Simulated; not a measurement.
Bonds to the group Y in adamantane-like cage (HSn)3(YSn)O6. Isolated molecules, 0 K electronic values unless said otherwise. Each species was relaxed from one start; no search for lower structures was made at this level. In the def2 sets, heavy atoms carry core potentials. Strings in code marks are SMILES.

Quantity: electronic energy of homolysis of the metal–ligand bond (relaxed doublet parts, no counterpoise, zero-point or spin–orbit term), in eV. In def2-SVP and cc-pVDZ the basis set superposition error makes bonds too strong.

Fragment left after the loss: adamantane-like cage (HSn)3(Sn)O6, radical (neutral, multiplicity 2). Bound species: 2,2,2-trifluoroethyl: adamantane-like cage (HSn)3(2,2,2-trifluoroethylSn)O6 (neutral, multiplicity 1), with this geometry (Å):

```xyz
20

Sn     0.1761     0.4813     0.3758
Sn     0.2002    -1.9054    -2.0686
Sn    -2.1521     0.5920    -2.1248
Sn    -2.3128    -1.8601     0.2695
O      1.2124    -0.7347    -0.8087
O     -0.9572     1.5651    -0.8570
O     -1.1092    -0.6917     1.3493
O     -3.2479    -0.6023    -0.9636
O     -1.0838    -2.8964    -0.9096
O     -0.9379    -0.6435    -3.1115
H      1.1856    -2.9045    -3.0255
H     -3.0695     1.6092    -3.1304
H     -3.3600    -2.8246     1.1967
C      1.2845     1.7403     1.7248
C      2.6919     1.2613     1.9645
F      3.4306     1.3165     0.8444
F      3.3132     2.0102     2.8924
F      2.7086    -0.0123     2.4023
H      0.7293     1.7442     2.6726
H      1.2979     2.7559     1.3074
```

Question: Estimate the electronic energy of homolysis of the metal–ligand bond (relaxed doublet parts, no counterpoise, zero-point or spin–orbit term) that PBE-D3(BJ)/def2-SVP // B3LYP-D3(BJ)/def2-SVP returns for this input.

Answer: 2.97 eV.
